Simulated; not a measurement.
Values are calculated unless marked as measured or tabulated.
All-electron atom: Am88+ in [He] 2s2 2p3.

Code: a radial shooting solver on a logarithmic mesh with Libxc functionals. Model: scalar-relativistic Kohn-Sham, BLYP, spin-polarised, spherical densities, finite nucleus; open shells are filled with parallel spins first (spin-orbit coupling, left out, can overturn this in heavy ions); Fermi nuclear charge, rms radius 5.9048 fm.

Energy parts (Ry):
| part | energy |
|---|---|
| total | -32666.4621 |
| kinetic | 42537.0885 |
| electron-nucleus | -76146.7424 |
| Hartree | 1236.7754 |
| exchange-correlation | -293.5837 |

Orbitals (lengths in bohr, moments of r in powers of bohr; r(max) is where P^2 peaks):
orbital,occ.,eigenvalue (Ry),<r^4>,<1/r>,<r^2>,r(max)
1s up,1,-10028.04,1.632e-07,130.1,0.0002380,0.007657
1s down,1,-10022.76,1.629e-07,130.2,0.0002377,0.007654
2s up,1,-2476.596,0.00001981,31.52,0.003379,0.04528
2s down,1,-2467.037,0.00001994,31.46,0.003389,0.04532
2p up,3,-2172.508,0.00001771,25.89,0.003005,0.03872
2p down,0,-2161.847,0.00001790,25.85,0.003019,0.03879
3s down,0,-1034.564,0.0005384,12.58,0.01911,0.1222
3s up,0,-1034.487,0.0005189,12.72,0.01877,0.1216
3p down,0,-946.1587,0.0005901,10.98,0.01971,0.1230
3p up,0,-945.8848,0.0005649,11.11,0.01928,0.1223

The highest occupied level is 2p up at -29558 eV. The electron density at the nucleus is 8.471e+06 e/bohr^3 (large components only). For comparison, the ionisation energy in NIST's Atomic Spectra Database is 28500 eV (theoretical). In exact Kohn-Sham theory the highest level is minus the ionisation energy; the functional's error, spin-orbit coupling or QED terms that a run lacks, the filling of open shells and the uncertainty of a tabulated value can all part the two. The density falls to 0.001 e/bohr^3 at r = 0.24 bohr. Spin moment in Bohr magnetons: 3.

Time and hardware: the calculation behind this needed 0.12 s (wall time) on one thread (processor not recorded).
